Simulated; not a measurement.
Results of a calculation; reference values are marked as such.
Excited configurations of Rn: one electron is placed in a higher orbital outside [Hg] 6p5. The ground configuration is [Rn]. Code: a radial shooting solver on a logarithmic mesh with Libxc functionals. Model: Dirac Kohn-Sham, PBE, spin-unpolarised, spherical densities, finite nucleus; open shells are shared between the two j in proportion to 2j + 1; Fermi nuclear charge, rms radius 5.6915 fm. Excitation = E - E(ground); binding = E(ion) - E, where the ion is the core of charge +1; n* = 1/sqrt(2 binding) in atomic units, and the quantum defect is n - n*.

outer orbital  excitation (eV)  binding (eV)     n*  quantum defect
5f                      11.093         0.916  3.854           1.146
6d                       9.951         2.059  2.571           3.429
6f                      11.372         0.638  4.619           1.381
7s                       8.127         3.883  1.872           5.128
7p                       9.622         2.387  2.387           4.613
7d                      10.768         1.241  3.311           3.689

The Delta-SCF ionisation energy is 12.009 eV (NIST Atomic Spectra Database: 10.749 eV, measured). Self-interaction in the functional shifts the binding energies and quantum defects, so they are the method's values and not measured ones. Spin polarisation and multiplet splitting are left out, so open shells lie too high by an amount that depends on their filling. Sharing an open shell by 2j + 1 raises it above the true ground level by a part of the spin-orbit splitting, which enters the differences from NIST.

Beside tabulated values, note that spin-unpolarised runs miss the spin-polarisation part of the exchange energy of open shells.

Run times: 8 timed runs behind this took 0.25 to 0.49 s of wall time each (median 0.33 s), on one thread (processor not recorded).
